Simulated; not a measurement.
A set of 12 reactions (redistribution), with CCSD(T)/CBS values in kJ/mol:

```
                                                                                       reaction      ΔE
                                          `FB(F)OP` + `O=C=N[SiH3]` → `O=C=NB(F)F` + `[SiH3]OP`    20.6
                                 `C[B](C)[SnH3]` + `BCN[SiH3]` → `BCB(C)C` + `[SiH3][NH][SnH3]`  -117.6
  `C[O][Al]([OH])[O][SiH3]` + `C[N](C)[Ge][OH]` → `C[O][Al]([O][SiH3])[N](C)C` + `[OH][Ge][OH]`    34.4
`F[SiH]1[SiH2]S1` + `[NH2][Nb](=[O])([Cl])[Cl]` → `N[SiH]1[SiH2]S1` + `[O]=[Nb]([F])([Cl])[Cl]`    21.0
        `[CH3][V](=[O])([Cl])[Cl]` + `[OH][Sn][F]` → `[CH3][V](=[O])([F])[Cl]` + `[OH][Sn][Cl]`   -25.8
      `N#[C][Sn]([Cl])([Cl])[Cl]` + `F[SiH](F)Cl` → `[F][Sn]([Cl])([Cl])[Cl]` + `N#C[SiH](F)Cl`    82.6
                            `S[SiH2]Cl` + `O[SiH2][SiH]1CO1` → `Cl[SiH2][SiH]1CO1` + `O[SiH2]S`   -10.2
  `[Cl][GeH2][NH][SiH](Cl)Cl` + `F[Si](F)(Cl)I` → `Cl[SiH](Cl)I` + `F[Si](F)(Cl)[NH][GeH2][Cl]`   -14.5
             `N[Si](F)(F)F` + `C[CH2][Al]([CH3])[OH]` → `N[Si](O)(F)F` + `C[CH2][Al]([CH3])[F]`   -16.4
                       `[NH2][Ge]1([I])[O][AlH]1` + `B1BC1` → `[NH2][GeH]1[O][AlH]1` + `IB1BC1`    49.9
                               `C[O][Zn][OH]` + `[SiH]O[SiH3]` → `C[O][Zn][O][SiH3]` + `O[SiH]`   -13.7
                          `C[SiH](F)Br` + `C[SiH2]C[SiH2]O` → `C[SiH2][SiH](C)F` + `O[SiH2]CBr`   182.3
```

Computed with an electronic-structure code on PBE0-D4/def2-TZVP structures; ΔE is electronic, products minus reactants. CBS: MP2 limit from def2 TZ/QZ plus the TZ coupled-cluster correction, frozen cores. This one scheme is used for every species. Functionals use def2-TZVPP. B3LYP here is the variant with VWN-RPA as its local correlation; programs differ in this. Elements past krypton have def2 core potentials. For Br, Ge, I, Nb, Sn, V outer-core shells are correlated without core-valence functions, which leaves a few kJ/mol of doubt a bond. Scalar relativity is left out up to krypton. One conformer a species, not always the lowest. Close contacts that the SMILES don't draw, and that count in the energies: H···B 1.43 Å in `B1BC1`; H···B 1.43 Å in `IB1BC1`.

(1) Give the mean, mean absolute and largest difference (level minus CCSD(T)/CBS, kJ/mol) for: PBE-D4, r2SCAN-D4, PBE0-D4, B3LYP-D4, ωB97M-V, B2PLYP, PBE, PBE0, B3LYP, HF/def2-TZVPP, SCS-MP2/def2-TZVPP, CCSD/def2-TZVPP, HF/def2-QZVPP, MP2/CBS(def2). (Best estimate.)

The largest T1 diagnostic in the set is 0.031, for `[CH3][V](=[O])([Cl])[Cl]` (customary mark 0.02).

CCSD(T)/CBS is a level of theory with its own doubt, and the functionals carry their triple-zeta basis error, so these figures describe this set and don't rank the functionals.

Answers

(1) The calculation gave: 
| level | mean | mean absolute | largest |
| --- | --- | --- | --- |
| PBE-D4 | -3.1 | 8.0 | -18.0 |
| r2SCAN-D4 | -1.9 | 3.9 | -11.9 |
| PBE0-D4 | -2.2 | 5.1 | 11.6 |
| B3LYP-D4 | -1.4 | 5.4 | 9.5 |
| ωB97M-V | -1.3 | 3.9 | -9.5 |
| B2PLYP | -0.5 | 2.2 | -5.3 |
| PBE | -3.6 | 7.9 | -20.3 |
| PBE0 | -2.6 | 5.2 | 13.1 |
| B3LYP | -2.2 | 5.6 | -11.7 |
| HF/def2-TZVPP | -2.4 | 5.6 | -19.8 |
| SCS-MP2/def2-TZVPP | 0.8 | 3.0 | 12.7 |
| CCSD/def2-TZVPP | -0.9 | 2.9 | 7.6 |
| HF/def2-QZVPP | -2.5 | 5.2 | -17.9 |
| MP2/CBS(def2) | 3.2 | 4.4 | 22.1 |

Wall times of runs on species here (4 to 20 atoms): PBE-D4/def2-TZVPP single point (48 runs), 0.4 to 6 s each on 2 to 4 threads, plus one NVIDIA H100 GPU for 6 of the runs; B3LYP-D4/def2-TZVPP single point (48 runs), 0.4 to 9.5 s each on 2 to 4 threads, plus one NVIDIA H100 GPU for 6 of the runs; B97M-V/def2-TZVPP single point (41 runs), 1.1 to 18 s each on 2 to 4 threads, plus one NVIDIA H100 GPU for 3 of the runs; MP2/def2-QZVPP single point (41 runs), 3.4 to 48 s each on 2 to 4 threads, plus one NVIDIA H100 GPU for 5 of the runs; CCSD(T)/def2-QZVPP single point (5 runs), 8.5 to 86 s each on 2 to 4 threads, plus one NVIDIA H100 GPU for 2 of the runs; PBE0-D4/def2-TZVP vibrational analysis (40 runs), 6 s to 3.6 min each on 2 to 4 threads, plus one NVIDIA H100 GPU for 2 of the runs. They ran on various AMD EPYC, Arm Neoverse and Intel Xeon processors (where recorded). Some hosts and some GPUs were shared with other jobs. The program was a development build.
